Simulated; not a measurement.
Problem. The berkelium ion Bk4+, [Rn] 5f7. Method: non-relativistic Kohn-Sham, exchange-only B88, spin-polarised, spherical densities, point nucleus; computed with a radial shooting solver on a logarithmic mesh with Libxc functionals. Every spin shell is full or empty, so the densities are truly spherical. Functionals are evaluated on that one density, not self-consistently. Rank these orbital-free kinetic functionals by their error against the exact value of the orbitals, and give that value: Thomas-Fermi, von Weizsacker, TF + vW, TF + vW/9, TF + vW/5, APBEK, revAPBEK, Perdew 92, Thakkar, Pearson, LKT, PG1, DePristo-Kress, Ernzerhof.

Solution. Exact: 29097.2 hartree. From best to worst, with 100 (|E| - |E exact|)/|E exact| (equal figures are ties): APBEK +0.06, revAPBEK +0.18, DePristo-Kress -0.19, Ernzerhof -0.45, Perdew 92 -0.63, TF + vW/9 -0.64, Pearson -0.77, Thakkar -0.82, TF + vW/5 +2.31, Thomas-Fermi -4.32, PG1 +11.53, LKT +14.82, TF + vW +28.86, von Weizsacker -66.82.

Run time: the run behind this took 0.46 s of wall time on one thread (processor not recorded).
